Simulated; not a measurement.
**Nudged elastic band run: CHBOS**

The input (input.yaml):

```yaml
crystal:
  periodic: [false, false, false]
  atoms:
    - { symbol: B, position_ang: [0.840194, -1.619893, 1.429268] }
    - { symbol: C, position_ang: [-0.187702, -0.718827, 0.81977] }
    - { symbol: S, position_ang: [-0.917773, -0.249333, -0.472498] }
    - { symbol: O, position_ang: [-0.24691, 1.156683, -1.164862] }
    - { symbol: H, position_ang: [0.512192, 1.43137, -0.611678] }
basis:
  gaussian: { orbitals: "6-31G*" }
hamiltonian:
  xc: b3lyp
  dispersion: d4
neb:
  order_check: false
  images: 7
  f_tol: 0.05
  max_iterations: 60
  final_atoms:
    - { symbol: B, position_ang: [0.72187275, -1.86026289, 1.56626235] }
    - { symbol: C, position_ang: [-0.22478192, -0.91636753, 0.88903273] }
    - { symbol: S, position_ang: [-0.65398015, -0.17975931, -0.40595922] }
    - { symbol: O, position_ang: [0.23348255, 1.28115155, -0.60511408] }
    - { symbol: H, position_ang: [-0.07659223, 1.67523817, -1.44422177] }
  initial_path:
    images:
      - { positions_ang: [[0.840194, -1.619893, 1.429268], [-0.187702, -0.718827, 0.81977], [-0.917773, -0.249333, -0.472498], [-0.24691, 1.156683, -1.164862], [0.512192, 1.43137, -0.611678]] }
      - { positions_ang: [[0.83847274, -1.56938953, 1.41306628], [-0.18617583, -0.72735476, 0.81749332], [-0.93261771, -0.25755804, -0.49820106], [-0.25412417, 1.16378831, -1.12213072], [0.53444596, 1.39051401, -0.61022782]] }
      - { positions_ang: [[0.83675149, -1.51888606, 1.39686456], [-0.18464966, -0.73588252, 0.81521663], [-0.94746241, -0.26578307, -0.52390412], [-0.26133834, 1.17089363, -1.07939944], [0.55669992, 1.34965802, -0.60877763]] }
      - { positions_ang: [[0.83503023, -1.46838258, 1.38066284], [-0.18312349, -0.74441028, 0.81293995], [-0.96230712, -0.27400811, -0.54960718], [-0.2685525, 1.17799894, -1.03666816], [0.57895388, 1.30880203, -0.60732745]] }
      - { positions_ang: [[0.83330897, -1.41787911, 1.36446112], [-0.18159732, -0.75293804, 0.81066327], [-0.97715183, -0.28223314, -0.57531024], [-0.27576667, 1.18510426, -0.99393688], [0.60120785, 1.26794604, -0.60587727]] }
      - { positions_ang: [[0.80544992, -1.52847506, 1.41491143], [-0.19239347, -0.79379541, 0.83025564], [-0.89635891, -0.25661468, -0.53297249], [-0.14845437, 1.20911608, -0.89673118], [0.43175783, 1.36976907, -0.8154634]] }
      - { positions_ang: [[0.77759086, -1.639071, 1.46536173], [-0.20318962, -0.83465279, 0.849848], [-0.81556599, -0.23099622, -0.49063473], [-0.02114206, 1.23312791, -0.79952548], [0.26230781, 1.47159211, -1.02504952]] }
      - { positions_ang: [[0.74973181, -1.74966694, 1.51581204], [-0.21398577, -0.87551016, 0.86944037], [-0.73477307, -0.20537777, -0.44829698], [0.10617024, 1.25713973, -0.70231978], [0.09285779, 1.57341514, -1.23463565]] }
      - { positions_ang: [[0.72187275, -1.86026289, 1.56626235], [-0.22478192, -0.91636753, 0.88903273], [-0.65398015, -0.17975931, -0.40595922], [0.23348255, 1.28115155, -0.60511408], [-0.07659223, 1.67523817, -1.44422177]] }
```

Launched with:

```bash
$ dft run input.yaml --threads 1 --pin off --max-ram 2048MiB --backend cpu --events-out ev --progress --plain --runs-dir out
```

Output, in part (warnings, iteration lines, the closing report on the highest movable image, with atoms numbered from 0):

```
NEB end point (image 0): max|allowed force component| = 1.065e-2 eV/Å (the criterion of neb.relax_end_points is 1.000e-2)
NEB end point (image 8): max|allowed force component| = 2.481e-3 eV/Å (the criterion of neb.relax_end_points is 1.000e-2)
NEB iter   1: max|band force component| = 1.892e2 eV/Å  barrier→ = 37.4659 eV  barrier← = 37.3404 eV  Δτ_max = 0.1982 Å  (266 SCF iters)
NEB iter   2: max|band force component| = 1.274e2 eV/Å  barrier→ = 23.7419 eV  barrier← = 23.6165 eV  Δτ_max = 0.1975 Å  (243 SCF iters)
NEB iter   3: max|band force component| = 4.925e1 eV/Å  barrier→ = 10.2716 eV  barrier← = 10.1462 eV  Δτ_max = 0.1979 Å  (240 SCF iters)
NEB iter   4: max|band force component| = 2.974e1 eV/Å  barrier→ = 4.9127 eV  barrier← = 4.7872 eV  Δτ_max = 0.1280 Å  (237 SCF iters)
NEB iter   5: max|band force component| = 1.614e1 eV/Å  barrier→ = 1.9993 eV  barrier← = 1.8738 eV  Δτ_max = 0.1922 Å  (242 SCF iters)
NEB iter   6: max|band force component| = 7.783e0 eV/Å  barrier→ = 0.7586 eV  barrier← = 0.6332 eV  Δτ_max = 0.1183 Å  (247 SCF iters)
NEB iter   7: max|band force component| = 2.570e0 eV/Å  barrier→ = 0.3172 eV  barrier← = 0.1918 eV  Δτ_max = 0.1473 Å  (237 SCF iters)
NEB iter   8: max|band force component| = 6.675e-1 eV/Å  barrier→ = 0.2425 eV  barrier← = 0.1170 eV  Δτ_max = 0.0866 Å  (240 SCF iters)
NEB iter   9: max|band force component| = 5.978e-1 eV/Å  barrier→ = 0.2176 eV  barrier← = 0.0922 eV  Δτ_max = 0.1016 Å  (238 SCF iters)
NEB iter  10: max|band force component| = 3.969e-1 eV/Å  barrier→ = 0.2030 eV  barrier← = 0.0776 eV  CI = image 4  Δτ_max = 0.0403 Å  (237 SCF iters)
NEB iter  11: max|band force component| = 1.460e-1 eV/Å  barrier→ = 0.2029 eV  barrier← = 0.0774 eV  CI = image 4  Δτ_max = 0.0099 Å  (237 SCF iters)
NEB iter  12: max|band force component| = 5.123e-2 eV/Å  barrier→ = 0.2029 eV  barrier← = 0.0774 eV  CI = image 4  Δτ_max = 0.0053 Å  (199 SCF iters)
NEB iter  13: max|band force component| = 7.528e-3 eV/Å  barrier→ = 0.2029 eV  barrier← = 0.0774 eV  CI = image 4  Δτ_max = 0.0000 Å  (394 SCF iters)
Total energy: -14605.74897571 eV, -536.7513747251 hartree
Atom 0 at     0.747520    -1.619782     1.621420 Å, force     0.000011    -0.000023    -0.000140 eV/Å
Atom 1 at    -0.280270    -0.931986     0.788521 Å, force    -0.000178     0.000259    -0.000096 eV/Å
Atom 2 at    -0.659178    -0.313123    -0.598088 Å, force    -0.000001    -0.001286     0.000225 eV/Å
Atom 3 at    -0.325523     1.373808    -0.666511 Å, force     0.000507     0.001144    -0.000177 eV/Å
Atom 4 at     0.517453     1.491083    -1.145343 Å, force    -0.000339    -0.000093     0.000188 eV/Å
Dipole moment:    -0.045614     0.175395    -0.428436 e Å
```

It converged. A vibrational analysis at the climbing image gives one clearly imaginary mode, 290i cm⁻¹: a first-order saddle point.

Final band (atoms are numbered from 1 in the order of the input):

| image | path coordinate (Å) | energy (kJ/mol) | dihedral C2–S3–O4–H5 (°) |
| --- | --- | --- | --- |
| 0 | 0.00 | 0.0 | 0 |
| 1 | 0.24 | 3.2 | 22 |
| 2 | 0.47 | 11.0 | 49 |
| 3 | 0.71 | 17.5 | 76 |
| 4 | 0.94 | 19.6 | 100 |
| 5 | 1.17 | 18.3 | 121 |
| 6 | 1.39 | 15.5 | 142 |
| 7 | 1.61 | 13.1 | 161 |
| 8 | 1.83 | 12.1 | 179 |

Run time: 110 s on 1 thread of Intel(R) Xeon(R) 6975P-C (Granite Rapids) (shared host), peak memory 0.15 GiB.
